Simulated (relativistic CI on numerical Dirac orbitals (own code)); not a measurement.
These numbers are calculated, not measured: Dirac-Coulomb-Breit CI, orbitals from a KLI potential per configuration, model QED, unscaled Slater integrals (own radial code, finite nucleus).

The strongest absorption lines from the ground level of an ion, among the configurations computed and to levels below about 41300 eV (vacuum wavelength in Å, gf): 0.3067 (0.19), 0.3693 (0.081), 0.3762 (0.73), 0.4075 (0.27), 0.4179 (0.42), 0.5498 (2.1), 0.5657 (0.18), 0.6795 (0.29).

**Question.** Which ion is it?
A. Rf⁹⁴⁺
B. Cn¹⁰⁰⁺
C. Cn¹⁰²⁺
D. Cn¹⁰⁴⁺

**Answer.** C. Cn¹⁰²⁺ has 10 electrons and the ground level 2s²2p⁶ ¹S0; the strongest line goes to 2s²2p⁵3d ¹P°1. The pattern of lines fixes the number of electrons, and along that sequence the line energies rise steadily with the charge (about as its square where n changes within one kind of shell, about linearly where n is kept but much faster in heavy ions where fine structure, which grows about as Z⁴, sets the gap, and irregularly where shells cross), which fixes Z. Configurations outside the model, such as inner-shell arrays, can give stronger lines. At this charge energies of transitions that change n are usually good to better than 1 %, and those within a shell (Δn = 0) to a few per cent.

LS names give the leading component of a level, which can be under half, so a name can repeat, a term be missing and a line seem to break the LS rules.

Run time: the run behind this needed 0.97 s of wall time on one thread (processor not recorded).
